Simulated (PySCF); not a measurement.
C3H9Bi, charge +1, doublet, geometry from GFN2-xTB (such geometries of metal compounds can be far from the true shape) (a state made from the parent by changing its charge; the spin is typed, not shown lowest) (core potentials on Bi); B3LYP/def2-SV(P) in PySCF.

Starting point, a job that works:

Here is a job for PySCF.
```python
from pyscf import gto, scf, dft

mol = gto.Mole()
mol.atom = '''
    Bi   -0.00411147   -0.00322440    0.25970890
    C    -1.13452425   -1.65898461   -0.78325218
    H    -0.81926694   -1.63952124   -1.81869232
    H    -2.19454387   -1.47210613   -0.69837372
    H    -0.88554374   -2.60966664   -0.33571842
    C    -0.85991308    1.83641958   -0.73550786
    H    -0.98711781    1.58728817   -1.78128736
    H    -0.16954009    2.65778581   -0.61504137
    H    -1.81355033    2.08156882   -0.29216606
    C     2.02979095   -0.14970909   -0.71441939
    H     1.89114326    0.11870445   -1.75395450
    H     2.39472154   -1.16165233   -0.62186632
    H     2.71282825    0.53886878   -0.23966192
'''
mol.basis = 'def2-sv(p)'
mol.ecp = {'Bi': 'def2-sv(p)'}
mol.charge = 1
mol.spin = 1
mol.verbose = 4
mol.build()

mf = dft.UKS(mol)
mf.xc = 'b3lyp'
mf.kernel()
```

It converges to -334.01190 Eh.

Edit:
```diff
-    H     1.89114326    0.11870445   -1.75395450
+Hh     1.89114326    0.11870445   -1.75395450
```

Task: Predict the outcome of the edited job.

Result: The element symbol of atom 11 was typed as Hh. The program stops before any SCF cycle: `RuntimeError: Unsupported atom symbol HH`.

Edit:
```diff
 mol.spin = 1
+mol.unit = 'Bohr'
 mol.build()
```

Task: What does the program do after this edit?

Result: unit='Bohr' was typed over coordinates in ångström. The run ends without an error, but with the wrong result: -323.90016 Eh against -334.01190 Eh for the correct input (10.11 Eh). Signs: nuclear repulsion 377.67 Eh in place of 199.86 Eh.

Edit:
```diff
 mf = dft.UKS(mol)
-mf.xc = 'b3lyp'
+mf0 = mf
+mf = mf0.density_fit(auxbasis='def2-universal-jkfit')
+mf0.xc = 'b3lyp'
 mf.kernel()
```

Task: What happens when this is run?

Result: xc was set on the first object after density_fit() had made a second one. The run ends without an error, but with the wrong result: -332.49503 Eh against -334.01190 Eh for the correct input (951.8 kcal/mol). Signs: functional in use LDA,VWN in place of b3lyp.

Edit:
```diff
-    H     1.89114326    0.11870445   -1.75395450
+H     1.89114326    0.11870445
```

Task: What does the program do after this edit?

Result: The z coordinate of atom 11 was lost. The program stops before any SCF cycle: `ValueError: Coordinates error in H     1.89114326    0.11870445`.
